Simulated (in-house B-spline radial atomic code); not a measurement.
Inner levels of livermorium as electrons are removed. A shift is the extra binding of the orbital against the neutral atom ([Rn] 5f14 6d10 7s2 7p4). The density at the nucleus is averaged over the nuclear charge. Computed with a B-spline radial code for spherical atoms: Dirac-Hartree-Fock, average of the configuration, finite nuclei.

For ions that NIST doesn't list, the configuration is carried over from the isoelectronic series.

| ion | configuration | shift of 3p3/2 (eV) | shift of 3p1/2 (eV) | shift of 3d5/2 (eV) | radius of 3p3/2 (bohr) | radius of 3p1/2 (bohr) | radius of 3d5/2 (bohr) | Σ<r²> (bohr²) | change of density at nucleus (bohr⁻³) |
| --- | --- | --- | --- | --- | --- | --- | --- | --- | --- |
| Lv74+ | [Kr] 4d6 | 4581.39 | 4666.32 | 4613.52 | 0.11501 | 0.091143 | 0.10423 | 1.0156 | -98304.1 |
| Lv75+ | [Kr] 4d5 | 4708.28 | 4798.59 | 4742.39 | 0.11489 | 0.091084 | 0.10412 | 0.95219 | -90098.9 |
| Lv76+ | [Kr] 4d4 | 4836.02 | 4931.81 | 4872.16 | 0.11477 | 0.091023 | 0.104 | 0.88976 | -81784.4 |
| Lv77+ | [Kr] 4d3 | 4964.62 | 5065.99 | 5002.84 | 0.11465 | 0.090962 | 0.10388 | 0.82829 | -73364.3 |
| Lv78+ | [Kr] 4d2 | 5094.09 | 5201.12 | 5134.43 | 0.11453 | 0.0909 | 0.10375 | 0.76778 | -64834.8 |
| Lv79+ | [Kr] 4d1 | 5224.41 | 5337.2 | 5266.93 | 0.1144 | 0.090837 | 0.10363 | 0.7082 | -56195.5 |
| Lv80+ | [Ar] 3d10 4s2 4p6 | ? | ? | ? | ? | ? | ? | ? | ? |
| Lv81+ | [Ar] 3d10 4s2 4p5 | 5487.34 | 5611.76 | 5535.89 | 0.11427 | 0.090773 | 0.10338 | 0.59321 | -62311.1 |
| Lv82+ | [Ar] 3d10 4s2 4p4 | 5619.8 | 5750.04 | 5672.2 | 0.11415 | 0.090714 | 0.10325 | 0.53758 | -77418.2 |
| Lv83+ | [Ar] 3d10 4s2 4p3 | ? | ? | ? | ? | ? | ? | ? | ? |
| Lv84+ | [Ar] 3d10 4s2 4p2 | 5886.77 | 6028.9 | 5947.01 | 0.11391 | 0.090593 | 0.103 | 0.42835 | -108388 |
| Lv85+ | [Ar] 3d10 4s2 4p1 | 6021.28 | 6169.47 | 6085.52 | 0.11379 | 0.090532 | 0.10287 | 0.37473 | -124256 |
| Lv86+ | [Ar] 3d10 4s2 | 6156.49 | 6310.79 | 6224.76 | 0.11366 | 0.09047 | 0.10274 | 0.32177 | -140386 |
| Lv87+ | [Ar] 3d10 4s1 | ? | ? | ? | ? | ? | ? | ? | ? |
| Lv88+ | [Ar] 3d10 | 6443.77 | 6613.23 | 6519.93 | 0.11334 | 0.09032 | 0.10244 | 0.23267 | -732249 |

Problem. Fill in the row of Lv80+.

Solution. shift of 3p3/2 (eV): 5355.59; shift of 3p1/2 (eV): 5474.24; shift of 3d5/2 (eV): 5400.32; radius of 3p3/2 (bohr): 0.11428; radius of 3p1/2 (bohr): 0.090773; radius of 3d5/2 (bohr): 0.10351; Σ<r²> (bohr²): 0.64954; change of density at nucleus (bohr⁻³): -47450.5.

Problem. Fill in the row of Lv83+.

Solution. shift of 3p3/2 (eV): 5752.94; shift of 3p1/2 (eV): 5889.09; shift of 3d5/2 (eV): 5809.24; radius of 3p3/2 (bohr): 0.11403; radius of 3p1/2 (bohr): 0.090654; radius of 3d5/2 (bohr): 0.10313; Σ<r²> (bohr²): 0.48262; change of density at nucleus (bohr⁻³): -92775.4.

Problem. Fill in the row of Lv87+.

Solution. shift of 3p3/2 (eV): 6299.8; shift of 3p1/2 (eV): 6461.64; shift of 3d5/2 (eV): 6372; radius of 3p3/2 (bohr): 0.1135; radius of 3p1/2 (bohr): 0.090395; radius of 3d5/2 (bohr): 0.10259; Σ<r²> (bohr²): 0.27697; change of density at nucleus (bohr⁻³): -434283.

Cost: 16 timed runs behind this took 0.43 to 2.6 s of wall time each (median 0.62 s), on one thread (processor not recorded).
